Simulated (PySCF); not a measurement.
Geometry:
| atom | x (Å) | y (Å) | z (Å) |
| --- | --- | --- | --- |
| Mo1 | -0.006 | 0.000 | -1.191 |
| N2 | 0.005 | 0.001 | 0.977 |
| C3 | 0.009 | 0.002 | 2.133 |
| C4 | 0.011 | 0.004 | 3.581 |
| H5 | -0.719 | -0.725 | 3.961 |
| H6 | -0.254 | 1.002 | 3.958 |
| H7 | 1.009 | -0.264 | 3.957 |
| C8 | -0.014 | -0.003 | -3.179 |
| O9 | -0.019 | -0.006 | -4.329 |
| C10 | 2.040 | -0.015 | -1.215 |
| O11 | 3.184 | -0.023 | -1.259 |
| C12 | -2.051 | 0.012 | -1.199 |
| O13 | -3.196 | 0.018 | -1.233 |
| C14 | 0.005 | 2.045 | -1.210 |
| O15 | 0.010 | 3.189 | -1.247 |
| C16 | -0.018 | -2.046 | -1.204 |
| O17 | -0.025 | -3.190 | -1.241 |

- NMR shieldings at PBE0/pcSseg-1 (def2-TZVP on Mo)/GIAO
- PBE0-D3(BJ)/def2-SVP structure
- run in PySCF 2.14
- one computed conformer, scalar relativity only through the core potential, gas phase, rapidly exchanging positions averaged

References, each an isolated molecule treated in the same way: 13C and 1H against TMS; 15N against NH3; 17O against H2O.

```csv
atoms,nucleus,count,δ (ppm)
H5/H6/H7,1H,3,2.10
C3,13C,1,?
C8,13C,1,?
O11/O13/O15/O17,17O,4,417.7
O9,17O,1,421.5
C4,13C,1,2.8
C10/C12/C14/C16,13C,4,216.1
N2,15N,1,251.3
```

Question: Fill in the missing shifts.

Answer: 
- C8: 222.0 ppm, carbon bonded to Mo, O
- C3: 129.1 ppm, carbon bonded to C, N

Mo is described by an effective core potential, so it has no shielding of its own here; spin–orbit effects on the atoms bonded to it, which can be large, are absent, and the values of these neighbours are rough. Shifts are as computed, not scaled to solution data. Of 1328 compounds with measured shifts, 309 miss one by over three times the rms of a fit or turn the order of signals round; such compounds aren't used in these exercises. Signals without a measured value on file couldn't be tested in this way. Unscaled 17O shifts of doubly bonded oxygen tend to come out too high, by tens of ppm or more. Experimental scales use liquid or dissolved standards, which lie at an offset from isolated NH3 (liquid NH3: subtract about 20 ppm) and H2O (liquid H2O: subtract about 36 ppm). Unscaled 15N shifts of sp2 nitrogen often come out too high even then, by a few to some tens of ppm.

The PBE0/pcSseg-1 Mo:def2-TZVP NMR shielding run behind this (17 atoms in its input) took 61 s of wall time on 2 threads of AMD EPYC 9R45, with a peak memory of 2.2 GiB. The host was shared with other jobs.
